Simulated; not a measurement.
Isolated molecules relaxed with PBE0-D4/def2-TZVP; ΔE leaves out vibrations. CBS: MP2 limit from def2 TZ/QZ plus the TZ coupled-cluster correction, frozen cores. This one scheme is used for every species. For As outer-core shells are correlated without core-valence functions, which leaves a few kJ/mol of doubt a bond. Scalar relativity is left out up to krypton. One conformer a species, not always the lowest.

Consider the formal exchange of groups at the As–C bond: `C[AsH]C` + `CC[SiH3]` → `C[AsH]C[SiH3]` + `CC`.

```json
{"species": "`C[AsH]C`", "CCSD(T)/CBS(def2) energy (Eh)": "-2315.32263"}
{"species": "`CC[SiH3]`", "CCSD(T)/CBS(def2) energy (Eh)": "-369.99568"}
{"species": "`C[AsH]C[SiH3]`", "CCSD(T)/CBS(def2) energy (Eh)": "-2605.60300"}
{"species": "`CC`", "CCSD(T)/CBS(def2) energy (Eh)": "-79.71954"}
```

Q: Work out ΔE.

A: ΔE = (-2605.60300) + (-79.71954) − (-2315.32263) − (-369.99568) = -0.00423 Eh = -2.7 kcal/mol.

Q: What do rigid-rotor, harmonic-oscillator terms from PBE0-D4/def2-TZVP frequencies (298.15 K, 1 bar) make of the CCSD(T)/CBS value? (An estimate is asked.)

A: the program gave: ΔZPE = 0.0 kcal/mol, ΔH = -2.4 kcal/mol, ΔS = -10 J/(mol·K), ΔG = -1.7 kcal/mol. Modes under 50 cm⁻¹ make the entropy rough.

Largest T1 diagnostic among the species: 0.011.

Leaving LDA and LC-ωPBE aside and taking each functional with its dispersion term where it has one, the values, not all of them listed here, spread over 0.6 kcal/mol, from BHLYP-D4 to ωB97X-V.

Wall-clock times of runs on species here (8 to 13 atoms): PBE0-D4/def2-TZVP relaxation (4 runs), 2.7 to 64 s each; PBE0-D4/def2-TZVP vibrational analysis (4 runs), 20 s to 3.7 min each. They ran on 2 to 4 threads of virtual AMD Turin (where recorded). Some hosts were shared, so the times are rough. The program was a development build.
